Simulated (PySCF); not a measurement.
An unknown shows these calculated signals:

1H NMR (300 MHz, computed): δ 5.83 (m, 1H), 5.59 (d, 2H), 5.17 (s, 3H), 4.18 (m, 3H).

13C{1H} NMR (computed): δ 185.6 (C), 130.6 (CH).

PySCF 2.14.0 with density-fitted response routines calculation with NMR shieldings at PBE0/pcSseg-1/GIAO and geometry: GFN2-xTB; fast rotation and ring inversion assumed for equivalent nuclei, non-relativistic Hamiltonian, gas phase, single conformer.

Shifts are taken against calculated references (same method and geometry level): TMS for 1H (σ = 31.72 ppm) and 13C (σ = 186.93 ppm).

Which of these does the molecule contain: a Si–H bond, a non-aromatic C=C double bond, an amide, a three-membered ring, a vinyl group CH=CH2?

Answers


- A Si–H bond: yes (δH 4.18 (m)).
- A non-aromatic C=C double bond: yes.
- An amide: no.
- A three-membered ring: no.
- A vinyl group CH=CH2: no.

The data belong to `F/C([SiH3])=C\[SiH2]O[SiH3]`, C$_{2}$H$_{9}$FOSi$_{3}$; they needn't prove each group on their own.

Carbon signals by region: 1 in the far downfield region (above 160 ppm), 1 in the sp2 and nitrile region (100–160 ppm). Above 160 ppm: 185.6, fully substituted alkene carbon.

Splittings by 19F in the carbon and heteronuclear signals aren't shown, as no couplings were computed. Shifts are as computed. Against solution values, carbons near 30 ppm lie about +3 ppm off and those near 130 ppm about +5 ppm. Of 1309 compounds with measured shifts, 239 miss one by over three times the rms of a fit or turn the order of signals round; such compounds aren't used in these exercises. Multiplicities follow the n + 1 count of equivalent neighbours, as no J values were calculated; m marks all less simple cases, F and P coupling included.

The PBE0/pcSseg-1 NMR shielding run behind this (16 atoms in its input) needed 30 s (wall time) on one thread of Arm Neoverse V2, with a peak memory of 0.82 GiB. The host was shared with other jobs, which can slow a run.
